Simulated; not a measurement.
`Cl[BH][ZnH]` + NH₃ → `[NH2][ZnH]` + `BCl` at 400 K and 1 bar (cleavage of the Zn–B bond).

Calculated with an electronic-structure code (gas phase, PBE0-D4/def2-TZVP geometries, no zero-point term in ΔE). CCSD(T)/CBS is the MP2 limit (def2-TZVPP, def2-QZVPP) plus CCSD(T) − MP2 in def2-TZVPP, frozen cores. This one scheme is used for every species. Scalar relativity is left out up to krypton.

| species | CCSD(T)/CBS energy (Eh) | H − E (kJ/mol) | S (J/(mol·K)) |
| --- | --- | --- | --- |
| `Cl[BH][ZnH]` | -2264.14522 | 72.3 | 319.6 |
| NH₃ | -56.50880 | 104.2 | 203.1 |
| `[NH2][ZnH]` | -1834.88092 | 99.5 | 279.2 |
| `BCl` | -485.78909 | 70.2 | 247.0 |

H − E and S are ideal-gas, rigid-rotor, harmonic terms from PBE0-D4/def2-TZVP. 1 Eh = 2625.50 kJ/mol, R = 8.31446 J/(mol·K).

Problem. By hand: ΔE, ΔH, ΔS and ΔG.

Solution. ΔE = (-1834.88092) + (-485.78909) − (-2264.14522) − (-56.50880) = -0.01599 Eh = -42.0 kJ/mol. Δ(H − E) = 99.5 + 70.2 − 72.3 − 104.2 = -6.8, so ΔH = -48.8 kJ/mol. ΔS = 279.2 + 247.0 − 319.6 − 203.1 = 3.5 J/(mol·K). ΔG = -48.8 − 400 × (3.5)/1000 = -50.2 kJ/mol.

Problem. By hand: the equilibrium constant, and the temperature at which ΔG would vanish if ΔH and ΔS stayed fixed.

Solution. log₁₀ K = −ΔG/(RT ln 10) = 6.6. ΔH and −TΔS have one sign here, so there is no such temperature. One of them is within its doubt of zero, so this could turn.

The number of gas molecules stays the same, so ΔS is small and ΔH decides. A doubt of 5 kJ/mol in ΔE shifts log₁₀ K by 0.7 here. These are equilibria of isolated gas molecules and say nothing of rates. Largest T1 diagnostic: 0.016 (customary marks: 0.02 for closed shells, 0.045 for open ones).

Wall times of runs on species here (4 to 5 atoms): PBE0-D4/def2-TZVPP single point (4 runs), 0.46 to 2.5 s each; CCSD(T)/def2-TZVPP single point (2 runs), 1.1 to 1.6 s each; PBE0-D4/def2-TZVP relaxation (4 runs), 2.4 to 13 s each; CCSD(T)/def2-QZVPP single point (2 runs), 6.5 to 10 s each; PBE0-D4/def2-TZVP vibrational analysis (4 runs), 3.1 to 56 s each. They ran on 2 threads of AMD EPYC 7R13 or Arm Neoverse V1 (where recorded). Some hosts were shared with other jobs. The program was a development build.
